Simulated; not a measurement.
Relaxations of different proposals for one formula. Ga2H4O2. Multiplicity 1 throughout.

Calculation: B3LYP (VWN5)-D3(BJ)/def2-TZVP, restricted.

```csv
,start,first stationary point,final structure,point group,ΔE (kcal/mol)
A,[OH][Ga]([OH])[GaH2],minimum,same bonds,Cs,6.6
B,[OH][GaH][O][GaH2],minimum,same bonds,Cs,0.0
C,[OH][GaH][GaH][OH],very flat minimum,same bonds,C2,7.2
```

ΔE is the electronic energy of the final structure above the lowest one found. Bonds are judged by distance (1.2 times the sum of covalent radii, 1.32 for bridging hydrogen, 1.5 where pieces are held stiffly; atoms across a flat four-ring of two O, N, S or halogen bridges, and doubly bridged s-block atoms, are not joined). A few starts can't show that the lowest structure is among them. Each isomer stands in the conformation that its start led to.
